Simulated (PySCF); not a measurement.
Calculation: PySCF 2.14.0 with PBE-D3(BJ)/def2-TZVP // PBE0-D3(BJ)/def2-SVP. Isolated molecules, 0 K electronic values unless said otherwise. One relaxed conformer stands for a flexible species; it need not be the lowest. 

Reference species (SMILES): `CCC([SiH3])([SiH3])[SiH3]` (C–C–C–Si torsion 62°) (neutral, multiplicity 1).

```
Quantity         Result
-------------  --------
LUMO           -0.74 eV
HOMO–LUMO gap   6.37 eV
```

Changed species: `[SiH3]C([SiH3])([SiH3])[SiH3]` (0 of 4 SiH3 replaced by C2H5; the reference has 1 of 4 SiH3 replaced by C2H5).

Problem. Give the shifts of the LUMO and HOMO–LUMO gap.

Solution. the LUMO falls by 0.42 eV, to -1.16 eV; the HOMO–LUMO gap rises by 0.08 eV, to 6.45 eV.
